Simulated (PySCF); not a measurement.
Species: C4H3NO2S.
Geometry (PBE0-D3(BJ)/def2-SVP, Å), atoms numbered from 1 in this order:
```xyz
11
C4H3NO2S angstrom
O      2.430    1.473   -0.798
N      2.009    0.349   -0.613
O      2.636   -0.678   -0.747
C      0.638    0.234   -0.203
C     -0.036   -0.928    0.078
C     -1.375   -0.659    0.449
C     -1.662    0.687    0.432
S     -0.322    1.649   -0.025
H      0.436   -1.908    0.013
H     -2.103   -1.425    0.719
H     -2.611    1.166    0.670
```

Computed with core-valence-separated Tamm–Dancoff BHandHLYP/aug-pcX-1 (pcseg-1 on H, def2-SVPD on S) in PySCF, non-relativistic, gas phase, PBE0-D3(BJ)/def2-SVP geometry. The energies are unshifted.

Q: Give energies, oscillator strengths and core holes at the C K edge.

A: 
```tsv
E (eV)	f	core hole on	main final orbital	polarisation
282.61	0.0522	C5	LUMO (72 %)	out of plane
283.05	0.0586	C7	LUMO (57 %)	out of plane
283.46	0.0500	C6	LUMO+2 (50 %)	out of plane
284.16	0.0336	C4	LUMO (83 %)	out of plane
284.63	0.0164	C6	LUMO (67 %)	out of plane
286.37	0.0043	C5	LUMO+2 (65 %)	out of plane
286.38	0.0161	C6	LUMO+1 (53 %)	in plane
286.42	0.0308	C4	LUMO+2 (56 %)	out of plane
286.42	0.0351	C7	spread	in plane
286.76	0.0452	C4	spread	in plane
286.88	0.0044	C7	LUMO+2 (45 %)	out of plane
286.89	0.0188	C5	LUMO+1 (38 %)	in plane
287.09	0.0261	C7	LUMO+1 (60 %)	in plane
287.12	0.0076	C5	LUMO+2 (33 %)	out of plane
287.17	0.0080	C6	LUMO+3 (39 %)	in plane
287.63	0.0045	C5	LUMO+3 (57 %)	in plane
287.83	0.0036	C6	LUMO+5 (66 %)	in plane
287.88	0.0040	C6	LUMO+4/LUMO+7 (2 roots, f summed)	mixed
```

The first line with a tenth or more of the strongest one's intensity is at 282.61 eV (f = 0.052), with the hole on C5 (aromatic CH carbon), polarised out of plane: a 1s→π* resonance. The strongest listed is at 283.05 eV (f = 0.059; C7, 1s→π*).

Q: What does the O 1s absorption edge look like?

A: 
| E (eV) | f | core hole on | main final orbital | polarisation |
| --- | --- | --- | --- | --- |
| 528.80 | 0.0790 | O1/O3 | LUMO (2 roots, f summed) | out of plane |
| 534.48 | 0.0021 | O1 | LUMO+2 (68 %) | out of plane |
| 534.60 | 0.0018 | O3 | LUMO+2 (62 %) | out of plane |
| 534.95 | 0.0029 | O1/O3 | spread (2 roots, f summed) | in plane |
| 535.22 | 0.0095 | O1 | LUMO+1 (40 %) | in plane |
| 535.58 | 0.0064 | O3 | LUMO+1 (50 %) | in plane |
| 535.88 | 0.0149 | O3 | spread | in plane |
| 536.05 | 0.0003 | O1 | LUMO+3 (51 %) | – |

The first line with a tenth or more of the strongest one's intensity is at 528.80 eV (f = 0.079, sum of 2), with the hole on O1/O3 (nitro oxygen), polarised out of plane: a 1s→π* resonance. It is also the strongest listed.

Q: What does the N 1s absorption edge look like?

A: 
```tsv
E (eV)	f	core hole on	main final orbital	polarisation
400.61	0.0747	N2	LUMO (67 %)	out of plane
406.96	0.0070	N2	LUMO+2 (47 %)	out of plane
407.95	0.0416	N2	spread	in plane
408.48	0.0045	N2	LUMO+3 (34 %)	in plane
408.56	0.0008	N2	LUMO+1 (49 %)	–
409.34	0.0008	N2	LUMO+9 (35 %)	–
409.47	0.0021	N2	LUMO+3 (40 %)	in plane
```

The first line with a tenth or more of the strongest one's intensity is at 400.61 eV (f = 0.075), with the hole on N2 (nitro nitrogen), polarised out of plane: a 1s→π* resonance. It is also the strongest listed.

Roots within 0.03 eV whose holes lie on the same, on equivalent or on shared atoms are summed into one line, and the highest roots are left out, as the search may have cut off their partners. Final orbitals are the ground state's empty Kohn–Sham orbitals. A dash: too weak, shared between unlike atoms, or no plane or axis to refer to.

Q: What length of transition dipole belongs to the line at 287.09 eV?

A: From f = (2/3) ΔE |μ|² in atomic units, with ΔE = 10.550 Eh and f = 0.0261: |μ| = 0.061 au = 0.15 D.

The list ends where the root search ended, not at a threshold.

Timing: the PySCF run behind this (11 atoms in its input) took 35 s on one thread of Arm Neoverse V1, with a peak memory of 1 GiB. The host was shared, so the time is rough.
